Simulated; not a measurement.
Values are calculated unless marked as measured or tabulated.
The mean radii <r> (bohr) of the occupied orbitals of an atom or ion are listed with their occupations. Level of theory: scalar-relativistic Kohn-Sham, LDA (Slater exchange, Perdew-Wang correlation), spin-polarised, spherical densities, finite nucleus; Fermi nuclear charge, rms radius of each element as measured or else 0.836 A^(1/3) + 0.57 fm (a radial shooting solver on a logarithmic mesh with Libxc functionals).

| orbital | occ. | <r> |
|---|---|---|
| 1s up | 1 | 0.01143 |
| 1s down | 1 | 0.01143 |
| 2s up | 1 | 0.04793 |
| 2s down | 1 | 0.04793 |
| 2p up | 3 | 0.04634 |
| 2p down | 3 | 0.04634 |
| 3s up | 1 | 0.1242 |
| 3s down | 1 | 0.1242 |
| 3p up | 3 | 0.1312 |
| 3p down | 3 | 0.1312 |
| 3d up | 5 | 0.1202 |
| 3d down | 5 | 0.1202 |
| 4s up | 1 | 0.2660 |
| 4s down | 1 | 0.2660 |
| 4p up | 3 | 0.2919 |
| 4p down | 3 | 0.2919 |
| 4d up | 5 | 0.3014 |
| 4d down | 5 | 0.3014 |
| 4f up | 7 | 0.2898 |
| 4f down | 7 | 0.2898 |
| 5s up | 1 | 0.5349 |
| 5s down | 1 | 0.5349 |
| 5p up | 3 | 0.6101 |
| 5p down | 3 | 0.6101 |
| 5d up | 5 | 0.7019 |
| 5d down | 5 | 0.7019 |
| 6s up | 1 | 1.172 |
| 6s down | 1 | 1.172 |
| 6p up | 3 | 1.504 |
| 6p down | 3 | 1.503 |
| 5f up | 7 | 0.9911 |
| 5f down | 7 | 0.9905 |
| 7s up | 1 | 3.314 |
| 7s down | 1 | 3.282 |
| 7p up | 1 | 5.122 |

Name the element and its charge. Open shells, if any, are filled with parallel spins first.

Answer. Z = 103, lawrencium, charge 0: Lr in [Rn] 5f14 7s2 7p1. The 1s radius gives Z: for a bare nucleus <r> = (2 gamma + 1)/(2Z) with gamma = sqrt(1 - (Z/c)^2), 0.01126 bohr for Z = 103, and screening makes it slightly larger (0.01143 here). The occupations add up to 103, and the charge is Z minus that.

The calculation behind this took 0.37 s on one thread (processor not recorded).
